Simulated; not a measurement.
Bond length: PBE against PBE0 for 7 species with C–O bonds (Å; each level at its own relaxed geometries; where no basis is named, def2-TZVP; DFT functionals carry a dispersion term only where D3 is named).

```tsv
species	quantity	PBE	PBE0	PBE − PBE0
C2H7AlO (SMILES C[O][AlH][CH3]), singlet	mean C–O bond	1.413	1.396	+0.017
CH6OSi2 (SMILES O=C([SiH3])[SiH3]), singlet	mean C–O bond	1.224	1.212	+0.012
C2H10OSi2 (SMILES OC[SiH2]C[SiH3]), singlet	mean C–O bond	1.440	1.422	+0.018
CH8OSi2 (SMILES OC[SiH2][SiH3]), singlet	mean C–O bond	1.437	1.420	+0.017
[C3H9OSi]+ (SMILES CO[Si+](C)C), singlet	mean C–O bond	1.453	1.435	+0.018
C2H8OSi2 (SMILES [SiH3][SiH]1COC1), singlet	mean C–O bond	1.459	1.440	+0.019
C2H6OSi2 (SMILES C1=C[SiH2][SiH2]O1), singlet	mean C–O bond	1.365	1.352	+0.014
```

Over these rows PBE lies above PBE0 in 7 and below it in 0. Mean signed difference +0.016 Å (median +0.017), mean absolute 0.016 Å. Range: +0.012 (CH6OSi2 (SMILES O=C([SiH3])[SiH3]), singlet) to +0.019 (C2H8OSi2 (SMILES [SiH3][SiH]1COC1), singlet); nearest: CH6OSi2 (SMILES O=C([SiH3])[SiH3]), singlet.

PBE0 is itself an approximate functional, so these are differences between two approximations. How the rows were picked: each rests on the lowest structure that PBE0 found for a species, here main-group singlets alone whose bonds of this kind lie within 0.06 Å of each other, and only if it has the bonds drawn (isomer and cluster sets apart). 16 such values of this class stand on points that pass the checks (modes over 15 cm⁻¹, clear bonding, no singlet with degenerate open orbitals and, where defined, T1 under 0.022 for singlets or 0.03 for open shells and <S²> within 0.1 of the pure value); species with a large T1 in CCSD(T) are not taken. For 16 of them PBE reaches like points (same bonds, angles within 12°, torsions within 30°, angle sums at three-coordinate atoms within 8°) that pass too. These 7, one a species, are a random draw from those not tabulated elsewhere. Differences are taken before rounding.
